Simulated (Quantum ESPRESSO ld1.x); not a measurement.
The polonium ion Po51+, 33 electrons, occupied as [Ar] 3d10 4s2 4p3 (the NIST ground configuration).

All-electron calculation, Dirac Kohn-Sham, BLYP, spin-unpolarised, spherical densities, point nucleus; open shells are shared between the two j in proportion to 2j + 1. Program: ld1.x of Quantum ESPRESSO 7.5.

Energy parts (hartree):
| part | energy |
|---|---|
| total | -20303.79 |
| kinetic | 24178.49 |
| electron-nucleus | -47946.14 |
| Hartree | 3763.40 |
| exchange-correlation | -299.54 |

Orbitals (lengths in bohr, moments of r in powers of bohr; <r^-3> diverges for s and p1/2):
| orbital | occ. | eigenvalue (hartree) | <1/r> | <r^-3> |
|---|---|---|---|---|
| 1s1/2 | 2 | -3524.31 | 105.4 | - |
| 2s1/2 | 2 | -718.054 | 26.20 | - |
| 2p1/2 | 2 | -694.410 | 26.12 | - |
| 2p3/2 | 4 | -603.816 | 20.56 | 25570 |
| 3s1/2 | 2 | -246.102 | 9.763 | - |
| 3p1/2 | 2 | -235.721 | 9.664 | - |
| 3p3/2 | 4 | -214.571 | 8.210 | 6370 |
| 3d3/2 | 4 | -198.159 | 8.093 | 1124 |
| 3d5/2 | 6 | -193.629 | 7.775 | 909.3 |
| 4s1/2 | 2 | -118.655 | 4.722 | - |
| 4p1/2 | 1 | -114.122 | 4.647 | - |
| 4p3/2 | 2 | -106.984 | 4.145 | 2221 |

The highest occupied level is 4p3/2 at -2911.2 eV. Summed over all electrons, <r^2> = 1.195 bohr^2, which gives a Langevin (diamagnetic) susceptibility term of -0.947 x 10^-6 cm^3/mol. For comparison, the ionisation energy in NIST's Atomic Spectra Database is 2938 eV (theoretical). In exact Kohn-Sham theory the highest level is minus the ionisation energy; the functional's error, spin-orbit coupling or QED terms that a run lacks, the filling of open shells and the uncertainty of a tabulated value can all part the two.

Beside tabulated values, note that spin-unpolarised runs miss the spin-polarisation part of the exchange energy of open shells.

Run time: the calculation behind this took 1.1 s of wall time on one thread (processor not recorded).
